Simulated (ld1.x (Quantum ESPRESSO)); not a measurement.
Building the RRKJ potential for W (PBEsol, scalar-relativistic).

- Element: W
- Generator: ld1.x (Quantum ESPRESSO) 7.5
- Type: norm-conserving RRKJ (Kleinman–Bylander form)
- Functional: PBEsol
- Relativity: scalar-relativistic
- Frozen core: [Xe] 4f14
- Valence charge: 6
- Reference configuration: 5d4 6s2 6p0
- Partial waves: 6s (bound): rc 2.40 bohr; 6p (bound, empty): rc 3.20 bohr; 5d (bound): rc 2.00 bohr
- Local potential: all-electron potential smoothed inside 3.10 bohr (lloc = -2)
- Core correction: none
- rho0: 0.02

All-electron outer shells of the reference configuration (PBEsol, scalar-relativistic, ld1.x):

```csv
shell,level (eV),outermost node (bohr),outermost maximum (bohr)
5p,-43.22,0.57,1.09
4f,-33.24,–,0.43
6s,-5.75,1.28,2.64
5d,-4.51,0.63,1.49
6p,-1.33,1.54,3.70
```

(1) Does this generation succeed?

Results:

(1) No. ld1.x (Quantum ESPRESSO) 7.5 stopped with "compute_chi: n is too large": the Bessel-function wave could not be built (negative determinant in compute_phi), and the routine for χ then failed on it.

Time and hardware: the run behind this lasted 0.19 s of wall time on one thread (processor not recorded).
